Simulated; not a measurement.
Reactions of C2H7ClInN, SMILES `C[CH2][In]([NH2])[Cl]`.

Computed with an electronic-structure code on PBE0-D4/def2-TZVP structures; ΔE is electronic, products minus reactants. CCSD(T)/CBS adds triple-zeta CCSD(T) − MP2 to the extrapolated MP2 energy (def2 sets, frozen cores). This one scheme is used for every species, atoms too. No spin–orbit coupling; open shells (•) take unrestricted orbitals. Spin–orbit coupling would lower the free atoms: a little for C, Cl; strongly for In. def2 core potentials past Kr. Bonds to In are less sure, by a few kJ/mol each and by 10 to 20 or more in all where they break to atoms, as the def2 sets lack core-valence functions. Each species was taken in one conformer, which may not be the lowest.

**Question.** Order these by ΔE at CCSD(T)/CBS, lowest first. (Estimate.)
A. `C[CH2][In]([NH2])[Cl]` + `O[SiH3]` → `[NH2][In]([Cl])[O][SiH3]` + `CC`
B. `C[CH2][In]([NH2])[Cl]` → Cl• + `C[CH2][In][NH2]`•
C. `C[CH2][In]([NH2])[Cl]` + NH₃ → `[NH2][In]([NH2])[Cl]` + `CC`
D. `C[CH2][In]([NH2])[Cl]` + `CCC` → `C[CH2][In]([NH2])[CH](C)C` + HCl
E. `C[CH2][In]([NH2])[Cl]` + H₂ → `[CH3][In]([NH2])[Cl]` + CH₄
F. `C[CH2][In]([NH2])[Cl]` + H₂S → `C[CH2][In]([NH2])[SH]` + HCl
G. `C[CH2][In]([NH2])[Cl]` + `O[Si](O)(O)O` → `CO[Si](O)(O)O` + `[CH3][In]([NH2])[Cl]`
H. `C[CH2][In]([NH2])[Cl]` → 2 C• + Cl• + 7 H• + In• + N•

**Answer.** E (-0.81 eV), A (-0.61 eV), C (-0.22 eV), F (+0.38 eV), G (+0.57 eV), D (+1.75 eV), B (+4.40 eV), H (+42.70 eV).

Largest T1 diagnostic: 0.017, for `C[CH2][In][NH2]`•.

Wall times of runs on species here (2 to 21 atoms): PBE0-D4/def2-TZVP relaxation (17 runs), 0.15 s to 3.7 min each on 2 to 4 threads, plus one NVIDIA H100 GPU for 4 of the runs; PBE0-D4/def2-TZVP vibrational analysis (13 runs), 0.15 s to 4.1 min each on 2 to 4 threads. They ran on various AMD EPYC and Arm Neoverse processors (where recorded). Some hosts and some GPUs were shared with other jobs. The program was a development build.
